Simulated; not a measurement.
Reaction (redistribution): `CB1OC1C` + `Cl[SiH2]Br` → `CC1BO1` + `C[SiH](Cl)Br`

Computed with an electronic-structure code on PBE0-D4/def2-TZVP structures; ΔE is electronic, products minus reactants. CCSD(T)/CBS is the MP2 limit (def2-TZVPP, def2-QZVPP) plus CCSD(T) − MP2 in def2-TZVPP, frozen cores. DFT in def2-TZVPP. For Br outer-core shells are correlated without core-valence functions, which leaves a few kJ/mol of doubt a bond. Scalar relativity is left out up to krypton.

Is it downhill or uphill in electronic energy at CCSD(T)/CBS, and by how much? (Best estimate.)

The calculation gave: Nearly level: ΔE = -0.4 kcal/mol.

What do these levels give: BLYP-D4, B97M-V, PBE0-D4, ωB97X-V, ωB97M-V, PBE-QIDH, BLYP, r2SCAN, r2SCAN0, MP2/def2-SVP, SCS-MP2/def2-QZVPP, CCSD/CBS(def2)? (An estimate is asked.)

Computed: BLYP-D4 0.1, B97M-V 0.8, PBE0-D4 0.5, ωB97X-V 0.1, ωB97M-V -0.2, PBE-QIDH 0.3, BLYP 1.3, r2SCAN 0.2, r2SCAN0 0.4, MP2/def2-SVP 1.3, SCS-MP2/def2-QZVPP -0.4, CCSD/CBS(def2) -0.1 kcal/mol.

Largest T1 diagnostic among the species: 0.015.

The D4 term adds −0.9 kcal/mol with B3LYP and −0.5 kcal/mol with PBE0; it sums over pairs of atoms, weighted by their polarisabilities, and B3LYP, whose exchange is more repulsive, gets the larger term. Leaving LDA and LC-ωPBE aside and taking each functional with its dispersion term where it has one, the values spread over 1.1 kcal/mol, from ωB97M-V to B97M-V.

B3LYP here is the variant with VWN-RPA as its local correlation; programs differ in this.

Wall times of runs on species here (5 to 12 atoms): BLYP-D4/def2-TZVPP single point (4 runs), 1.4 to 2 s each; PBE0-D4/def2-TZVPP single point (4 runs), 2 to 2.7 s each; MP2/def2-QZVPP single point (4 runs), 11 to 34 s each; PBE0-D4/def2-TZVP vibrational analysis (4 runs), 38 s to 2.6 min each. They ran on 2 to 4 threads of Arm Neoverse V2 or Intel Xeon Platinum 8488C (where recorded). Some hosts were shared, and the program was a development build.
